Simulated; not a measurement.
C3H10Si3, SMILES C(#C[SiH3])[SiH2][SiH2]C.

The structure is a stationary point at PBE0-D3(BJ)/def2-SVP. The structure was generated by enumeration, and PubChem lists no compound with its InChIKey, so it may never have been made. Other conformers were not sampled.

Two levels are set side by side: PBE/def2-SVPD and CAM-B3LYP/def2-SVPD. Energy differences of separate SCF runs at the same geometry; the states with an electron removed or added have multiplicity 2 and 2. Differences are taken from unrounded values.

```tsv
quantity	CAM-B3LYP	PBE	PBE minus CAM-B3LYP
vertical ionisation energy (eV)	9.50	8.97	-0.53
vertical singlet–triplet gap (eV)	4.73	4.49	-0.23
```
